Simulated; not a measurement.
Stepwise reaction of `C[Si](C)(N)F` with hydrogen chloride, as a gas-phase model of exchange steps in deposition or etching. ΔE in kJ/mol; ΔG adds harmonic PBE0-D4 terms to CCSD(T)/CBS, at 1 bar.

Program: an electronic-structure code. Geometries: PBE0-D4/def2-TZVP. ΔE: electronic, gas phase. CCSD(T)/CBS is the MP2 limit (def2-TZVPP, def2-QZVPP) plus CCSD(T) − MP2 in def2-TZVPP, frozen cores. This one scheme is used for every species. DFT in def2-TZVPP. B3LYP here is the variant with VWN-RPA as its local correlation; programs differ in this. One conformer a species, not always the lowest.

```json
{"step": "1", "reaction": "`C[Si](C)(N)F` + HCl → `C[Si](N)(F)Cl` + CH₄", "PBE-D4": "-107.6", "B3LYP-D4": "-111.5", "ωB97M-V": "-110.4", "CCSD(T)/CBS": "-109.0", "ΔG(400 K)": "-99.8"}
{"step": "2", "reaction": "`C[Si](N)(F)Cl` + HCl → `N[Si](F)(Cl)Cl` + CH₄", "PBE-D4": "-90.7", "B3LYP-D4": "-94.0", "ωB97M-V": "-92.9", "CCSD(T)/CBS": "-91.8", "ΔG(400 K)": "-83.4"}
```

Task: By hand: ΔE of the 2 steps together at CCSD(T)/CBS.

Result: (-109.0) + (-91.8) = -200.8 kJ/mol, or -100.4 kJ/mol a step.

In ΔE each step is higher than the one before. All are downhill at CCSD(T)/CBS. ΔG lies between -99.8 and -83.4 kJ/mol a step. PBE-D4 differs from CCSD(T)/CBS by 1.1 to 1.4 kJ/mol a step. Isolated molecules leave out the surface, adducts and barriers. Largest T1 diagnostic: 0.010.

Wall-clock times of runs on species here (2 to 13 atoms): PBE-D4/def2-TZVPP single point (5 runs), 0.25 to 3.5 s each; PBE0-D4/def2-TZVP vibrational analysis (5 runs), 1.5 s to 3.4 min each. They ran on 2 to 4 threads of Intel Xeon at 2.8 GHz (where recorded). Some hosts were shared with other jobs. The program was a development build.
